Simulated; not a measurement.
Reactions of `O=CNC(F)[SiH3]`.

Computed with an electronic-structure code on PBE0-D4/def2-TZVP structures; ΔE is electronic, products minus reactants. CCSD(T)/CBS is the MP2 limit (def2-TZVPP, def2-QZVPP) plus CCSD(T) − MP2 in def2-TZVPP, frozen cores. This one scheme is used for every species. Functionals use def2-TZVPP. B3LYP here is the variant with VWN-RPA as its local correlation; programs differ in this. Elements past krypton have def2 core potentials. For Ge, Mg, Se, Sn outer-core shells are correlated without core-valence functions, which leaves a few kJ/mol of doubt a bond. Scalar relativity is left out up to krypton. One conformer a species, not always the lowest.

| reaction | B3LYP-D4 (kJ/mol) | ωB97M-V (kJ/mol) | r2SCAN-D4 (kJ/mol) |
| --- | --- | --- | --- |
| `O=CNC(F)[SiH3]` + `[NH2][AlH][SeH]` → `[SiH3][NH][AlH][SeH]` + `O=CNCF` | -79 | -78 | -77 |
| `O=CNC(F)[SiH3]` + `BS` → `BSC(F)[SiH3]` + `NC=O` | 4 | 5 | 3 |
| `O=CNC(F)[SiH3]` + `BC(B)C` → `BC(C)B[SiH3]` + `O=CNCF` | -10 | -7 | -14 |
| `O=CNC(F)[SiH3]` + `N=[CH][SnH3]` → `[SiH3]/N=[CH]\[SnH3]` + `O=CNCF` | -63 | -57 | -62 |
| `O=CNC(F)[SiH3]` + `N[CH2][GeH3]` → `N[CH]([SiH3])[GeH3]` + `O=CNCF` | -18 | -20 | -19 |
| `O=CNC(F)[SiH3]` + CH₃NH₂ → `CNC=O` + `NC(F)[SiH3]` | -27 | -26 | -28 |
| `O=CNC(F)[SiH3]` + `[OH][Mg][F]` → `[F][Mg][O][SiH3]` + `O=CNCF` | -143 | -142 | -143 |
| `O=CNC(F)[SiH3]` + `CB(F)F` → `O=CCB(F)F` + `NC(F)[SiH3]` | 61 | 56 | 63 |
| `O=CNC(F)[SiH3]` + `O[SiH3]` → `FC([SiH3])O[SiH3]` + `NC=O` | 13 | 16 | 16 |
| `O=CNC(F)[SiH3]` + `[NH2][Al]([OH])[F]` → `[NH2][Al]([F])[O][SiH3]` + `O=CNCF` | -139 | -136 | -136 |

(1) Give the CCSD(T)/CBS values in the same order. (An estimate is asked.)

Largest T1 diagnostic: 0.016, for `NC=O`.

Results:

(1) Computed: -81, 3, -11, -60, -22, -24, -148, 53, 21, -138 kJ/mol.

Wall-clock times of runs on species here (4 to 15 atoms): PBE0-D4/def2-TZVPP single point (24 runs), 0.3 to 4.2 s each; B97M-V/def2-TZVPP single point (17 runs), 0.85 to 14 s each; MP2/def2-QZVPP single point (21 runs), 4.3 to 36 s each; PBE0-D4/def2-TZVP vibrational analysis (17 runs), 7 s to 3.3 min each. They ran on 2 to 4 threads of various AMD EPYC, Arm Neoverse and Intel Xeon processors (where recorded). Some hosts were shared, and the program was a development build.
